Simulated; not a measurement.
A set of 12 reactions (substitution), with CCSD(T)/CBS values in kJ/mol:

```csv
reaction,ΔE
`CC[Si](F)(F)F` + `N[SiH3]` → `CCN[SiH3]` + `F[SiH](F)F`,77.9
`FC(F)(F)Cc1ccccc1` + `Sc1ccccc1` → `c1ccc(Sc2ccccc2)cc1` + `CC(F)(F)F`,-5.3
`CC1CCOCO1` + `CSCN` → `CNCSC` + `C1COCOC1`,53.1
`CB(O)O` + `OB(O)O` → `COB(O)O` + `OBO`,90.5
`C[SiH](O)C=O` + `OCF` → `O=COCF` + `C[SiH2]O`,-31.8
`N=CCO` + `O[SiH2]S` → `OCO[SiH2]S` + `C=N`,48.7
`CCCCNCCCC` + HCl → `CCCCCl` + `CCCCN`,-6.5
`CO[SiH](O)Br` + `[CH3][Sn][OH]` → `C[O][Sn][CH3]` + `O[SiH](O)Br`,3.2
`CN=C=C=O` + `[NH]=[Nb]([OH])([OH])[F]` → `C[O][Nb](=[NH])([OH])[F]` + `N=C=C=O`,32.1
`N=C(O)Br` + CH₃OH → `COC(=N)O` + HBr,-62.1
`C[SiH]1C[Se]1` + `C[O][Ga]([OH])[SH]` → `C[O][Ga]([SH])[O]C` + `C1[SiH2][Se]1`,112.4
`CC[O][Zr]([OH])([O]CC)[O]CC` + `[OH][GeH3]` → `CC[O][GeH3]` + `CC[O][Zr]([OH])([OH])[O]CC`,7.8
```

Computed with an electronic-structure code on PBE0-D4/def2-TZVP structures; ΔE is electronic, products minus reactants. CCSD(T)/CBS is the MP2 limit (def2-TZVPP, def2-QZVPP) plus CCSD(T) − MP2 in def2-TZVPP, frozen cores. This one scheme is used for every species. DFT in def2-TZVPP. B3LYP here is the variant with VWN-RPA as its local correlation; programs differ in this. Elements past krypton have def2 core potentials. For Br, Ga, Ge, Nb, Se, Sn, Zr outer-core shells are correlated without core-valence functions, which leaves a few kJ/mol of doubt a bond. Scalar relativity is left out up to krypton. One conformer a species, not always the lowest.

**Question.** Give the mean, mean absolute and largest difference (level minus CCSD(T)/CBS, kJ/mol) for: r2SCAN-D4, ωB97X-V, ωB97M-V, PBE, r2SCAN, PBE0, B3LYP, MP2/def2-TZVPP, SCS-MP2/def2-TZVPP, CCSD/def2-TZVPP, HF/def2-QZVPP, MP2/def2-QZVPP, HF/CBS(def2), CCSD/CBS(def2). (Best estimate.)

**Answer.** Computed: 
```json
{"level": "r2SCAN-D4", "mean": "-0.7", "mean absolute": "3.1", "largest": "-10.8"}
{"level": "ωB97X-V", "mean": "-2.5", "mean absolute": "3.5", "largest": "-8.5"}
{"level": "ωB97M-V", "mean": "-0.4", "mean absolute": "2.1", "largest": "-5.4"}
{"level": "PBE", "mean": "-0.3", "mean absolute": "3.6", "largest": "7.6"}
{"level": "r2SCAN", "mean": "-0.7", "mean absolute": "3.3", "largest": "-11.3"}
{"level": "PBE0", "mean": "-0.1", "mean absolute": "3.3", "largest": "7.6"}
{"level": "B3LYP", "mean": "-2.5", "mean absolute": "3.9", "largest": "-9.3"}
{"level": "MP2/def2-TZVPP", "mean": "0.2", "mean absolute": "2.9", "largest": "-7.6"}
{"level": "SCS-MP2/def2-TZVPP", "mean": "-2.2", "mean absolute": "3.0", "largest": "-7.3"}
{"level": "CCSD/def2-TZVPP", "mean": "-1.2", "mean absolute": "3.4", "largest": "7.1"}
{"level": "HF/def2-QZVPP", "mean": "-6.6", "mean absolute": "9.3", "largest": "-20.1"}
{"level": "MP2/def2-QZVPP", "mean": "1.0", "mean absolute": "3.4", "largest": "-9.2"}
{"level": "HF/CBS(def2)", "mean": "-6.6", "mean absolute": "9.3", "largest": "-20.1"}
{"level": "CCSD/CBS(def2)", "mean": "0.1", "mean absolute": "1.0", "largest": "4.6"}
```

The largest T1 diagnostic in the set is 0.021, for `[NH]=[Nb]([OH])([OH])[F]` (customary mark 0.02).

CCSD(T)/CBS is a level of theory with its own doubt, and the functionals carry their triple-zeta basis error, so these figures describe this set and don't rank the functionals.

Wall times of runs on species here (2 to 28 atoms): PBE0-D4/def2-TZVPP single point (48 runs), 0.2 to 14 s each on 2 to 11 threads, plus one NVIDIA H100 GPU for 9 of the runs; B97M-V/def2-TZVPP single point (35 runs), 0.7 to 27 s each on 2 to 11 threads, plus one NVIDIA H100 GPU for 5 of the runs; wB97M-V/def2-TZVPP single point (48 runs), 0.8 to 40 s each on 2 to 11 threads, plus one NVIDIA H100 GPU for 9 of the runs; CCSD(T)/def2-QZVPP single point (13 runs), 0.95 to 87 s each on 2 to 4 threads, plus one NVIDIA H100 GPU for 7 of the runs; PBE0-D4/def2-TZVP relaxation (48 runs), 0.65 s to 4.4 min each on 2 to 11 threads, plus one NVIDIA H100 GPU for 14 of the runs; PBE0-D4/def2-TZVP vibrational analysis (30 runs), 1.5 s to 5 min each on 2 to 4 threads, plus one NVIDIA H100 GPU for 2 of the runs. They ran on various AMD EPYC, Arm Neoverse and Intel Xeon processors (where recorded). Some hosts and some GPUs were shared, so the times are rough. The program was a development build.
